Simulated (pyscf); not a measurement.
PySCF, gas phase, ωB97X-D3(BJ)/def2-SVP geometries. Correlated levels are frozen-core, on RHF or UHF. ΔMP2 is the change of the MP2 total energy from the triple- to the quadruple-zeta basis.

SMILES: C[Te][SeH]
```xyz
7

C     -0.8013    -0.3333    -0.3356
Te     1.3031    -0.1299    -0.6933
Se     1.4026     2.3497    -0.4136
H     -1.0478     0.0999     0.6416
H     -1.0320    -1.4090    -0.3347
H     -1.3657     0.1668    -1.1324
H      1.1083     2.6867    -1.8126
```
Charge 0, spin multiplicity 1.

**Question.** What is the homolytic dissociation enthalpy (298 K, CCSD(T)/def2-TZVPP + ΔMP2(QZVPP)) of the Se–Te bond of H₃C–Te–SeH, to H₃C–Te• + SeH•?

**Answer.** Se–Te to H₃C–Te• + SeH•: 54.8 kcal/mol. Other isomers of H₃C–Te• were not searched in full and may lie lower. The CCSD(T) − MP2 part came from the unnamed code, without density fitting, on the same reference. The frozen core leaves the outer d or s,p core shells of the metals and heavy elements correlated in the MP2 and CC values, and def2-TZVPP describes them poorly, which can shift differences by a few kcal/mol. Left out: the spin-orbit lowering of both radicals, SeH• and H₃C–Te•, which is large for Se and Te and would lower the dissociation enthalpy. Elements up to Kr have no core potential and no relativistic terms here. Elements past Kr carry the def2 core potentials, without spin-orbit coupling.
